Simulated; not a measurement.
# Energy profile

The step: CH₄OSi ([O][CH][SiH3]) + NH₃ → CH₄OSi ([OH][CH][SiH2]) + NH₃; bonds formed: H1–N7, O5–H6; bonds broken: H1–Si2, H6–N7 (atoms numbered as in the saddle structure below).

```tsv
atom	x (Å)	y (Å)	z (Å)
H1	-1.1565	-0.2711	0.0931
Si2	0.4497	-1.3061	0.5655
C3	1.4535	-0.0339	-0.4779
H4	2.3709	-0.3402	-1.0312
O5	1.0873	1.1285	-0.6547
H6	-0.6057	1.2754	-0.3304
N7	-1.5389	0.8270	-0.1586
H8	0.8487	-0.8073	1.9307
H9	1.2298	-2.5770	0.4091
H10	-2.0116	1.2374	0.6390
H11	-2.1271	0.8671	-0.9845
```

Electronic energies by CCSD(T) at an estimated basis limit (MP2 extrapolated from triple and quadruple zeta, plus CCSD(T) − MP2 in triple zeta), on PBE0-D4/def2-TZVP structures; CH7NOSi, singlet; no counterpoise correction. Program: an electronic-structure code. Basis: def2-TZVPP and def2-QZVPP. Cores are frozen in the correlated methods. Extrapolation: Hartree–Fock as exp(−7.88 √X), correlation as X^−2.97.

Problem. Give the profile in eV, counted from the separated reactants. (To be estimated.)

Solution. The calculation gives:
```json
{"point": "separated: CH4OSi (linked as [O][CH][SiH3]; H1, Si2, C3, H4, O5, H8, H9; singlet) + NH3 (H6, N7, H10, H11; singlet)", "eV": "0.000"}
{"point": "start structure", "eV": "-0.199"}
{"point": "saddle", "eV": "1.369"}
{"point": "end structure", "eV": "0.559"}
{"point": "separated: NH3 (H1, N7, H10, H11; singlet) + CH4OSi (linked as [OH][CH][SiH2]; Si2, C3, H4, O5, H6, H8, H9; singlet)", "eV": "0.997"}
```

No T1 diagnostic of these runs exceeds 0.018. The restricted Hartree–Fock reference is unstable towards an unrestricted one at one or more of these structures. A large double-excitation amplitude points to some diradical character; no triplet was computed.

For scale, one of the runs: CCSD(T)/def2-TZVPP, 233 basis functions, launched by `dft run in.yaml --threads 4 --pin off --events-out ev --progress --plain --max-ram 9574MiB`. Time: 120 s of wall clock on 4 CPU threads of an Intel Xeon; the host was shared. Peak host memory: 4.2 GiB.
